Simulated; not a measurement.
The numbers below are computed, except where a source is named.
Species: Db XIII. Configuration: [Rn] 5f7 (the NIST ground configuration).

Level of theory: scalar-relativistic Kohn-Sham, PBE, spin-polarised, spherical densities, finite nucleus; open shells are filled with parallel spins first (spin-orbit coupling, left out, can overturn this in heavy ions); Fermi nuclear charge, rms radius 5.96 fm (estimated from 0.836 A^(1/3) + 0.57 fm) (a radial shooting solver on a logarithmic mesh with Libxc functionals).

Energy parts (eV):
total: -1072242.97
kinetic: 1349970.45
electron-nucleus: -2773939.79
Hartree: 367879.53
exchange-correlation: -16153.16

Orbitals (lengths in bohr, moments of r in powers of bohr; r(max) is where P^2 peaks):
| orbital | occ. | eigenvalue (eV) | <1/r> | r(max) | <r^4> |
|---|---|---|---|---|---|
| 1s down | 1 | -161864.4 | 159.7 | 0.006214 | 9.317e-08 |
| 1s up | 1 | -161864.4 | 159.7 | 0.006214 | 9.317e-08 |
| 2s up | 1 | -32138.09 | 37.73 | 0.03880 | 0.00001185 |
| 2s down | 1 | -32138.02 | 37.73 | 0.03880 | 0.00001185 |
| 2p up | 3 | -25241.71 | 28.72 | 0.03476 | 0.00001276 |
| 2p down | 3 | -25241.63 | 28.72 | 0.03476 | 0.00001276 |
| 3s up | 1 | -8627.247 | 13.66 | 0.1112 | 0.0004179 |
| 3s down | 1 | -8625.521 | 13.66 | 0.1112 | 0.0004178 |
| 3p up | 3 | -6766.882 | 11.20 | 0.1176 | 0.0005655 |
| 3p down | 3 | -6764.997 | 11.20 | 0.1176 | 0.0005653 |
| 3d up | 5 | -5476.177 | 10.19 | 0.09691 | 0.0004477 |
| 3d down | 5 | -5474.665 | 10.19 | 0.09690 | 0.0004475 |
| 4s up | 1 | -2538.667 | 5.995 | 0.2462 | 0.007924 |
| 4s down | 1 | -2537.594 | 5.993 | 0.2463 | 0.007924 |
| 4p up | 3 | -1933.994 | 5.044 | 0.2701 | 0.01201 |
| 4p down | 3 | -1933.116 | 5.043 | 0.2702 | 0.01199 |
| 4d up | 5 | -1441.984 | 4.537 | 0.2725 | 0.01462 |
| 4d down | 5 | -1440.973 | 4.537 | 0.2726 | 0.01458 |
| 4f up | 7 | -961.9437 | 4.194 | 0.2312 | 0.01398 |
| 4f down | 7 | -960.3057 | 4.194 | 0.2313 | 0.01392 |
| 5s up | 1 | -786.3564 | 2.819 | 0.4954 | 0.1193 |
| 5s down | 1 | -781.4397 | 2.829 | 0.4945 | 0.1183 |
| 5p up | 3 | -587.1022 | 2.376 | 0.5580 | 0.2018 |
| 5p down | 3 | -581.0637 | 2.383 | 0.5568 | 0.2008 |
| 5d up | 5 | -410.3262 | 2.043 | 0.6140 | 0.3382 |
| 5d down | 5 | -403.8121 | 2.047 | 0.6125 | 0.3393 |
| 6s up | 1 | -286.7780 | 1.356 | 0.9698 | 1.710 |
| 6s down | 1 | -282.3046 | 1.342 | 0.9741 | 1.762 |
| 5f up | 7 | -242.7198 | 1.663 | 0.6867 | 0.7355 |
| 5f down | 0 | -236.4253 | 1.657 | 0.6858 | 0.7636 |
| 6p up | 3 | -224.7362 | 1.134 | 1.125 | 3.149 |
| 6p down | 3 | -221.6650 | 1.120 | 1.132 | 3.259 |

The highest occupied level is 6p down at -221.67 eV. The configuration is held as typed, so some empty levels lie below it. For comparison, the ionisation energy in NIST's Atomic Spectra Database is 254 eV (theoretical). In exact Kohn-Sham theory the highest level is minus the ionisation energy, but local and semilocal functionals leave it too shallow, through self-interaction and a potential that decays too fast; potentials with the right tail come closer.

Cost: the calculation behind this took 0.3 s (wall time) on one thread (processor not recorded).
